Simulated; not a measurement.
Values are calculated unless marked as measured or tabulated.
All-electron atom: Po55+ in [Ar] 3d10 4s1.

Level of theory: Dirac Kohn-Sham, relativistic LDA (MacDonald-Vosko exchange, VWN5 correlation), spin-unpolarised, spherical densities, finite nucleus; Fermi nuclear charge, rms radius 5.5628 fm (a radial shooting solver on a logarithmic mesh with Libxc functionals).

Energy parts (hartree):
part                       energy
total                 -19769.4651
kinetic                23423.3435
electron-nucleus      -46307.1998
Hartree                 3340.1207
exchange-correlation    -225.7295

Orbitals (lengths in bohr, moments of r in powers of bohr):
orbital  occ.  eigenvalue (hartree)       <r^4>
1s1/2       2             -3511.577   3.193e-07
2s1/2       2             -728.0127  0.00004470
2p1/2       2             -705.6123  0.00002609
2p3/2       4             -616.1452  0.00004298
3s1/2       2             -257.8064    0.001474
3p1/2       2             -247.8694    0.001252
3p3/2       4             -226.7628    0.001762
3d3/2       4             -210.8954    0.001104
3d5/2       6             -206.3248    0.001221
4s1/2       1             -128.4516     0.01962

The highest occupied level is 4s1/2 at -3495.3 eV. The electron density at the nucleus is 3.155e+06 e/bohr^3. For comparison, the ionisation energy in NIST's Atomic Spectra Database is 3524 eV (semi-empirical). In exact Kohn-Sham theory the highest level is minus the ionisation energy; the functional's error, spin-orbit coupling or QED terms that a run lacks, the filling of open shells and the uncertainty of a tabulated value can all part the two. The density falls to 0.001 e/bohr^3 at r = 0.75 bohr.

Beside tabulated values, note that spin-unpolarised runs miss the spin-polarisation part of the exchange energy of open shells.

The run behind this took 0.07 s of wall time on one thread (processor not recorded).
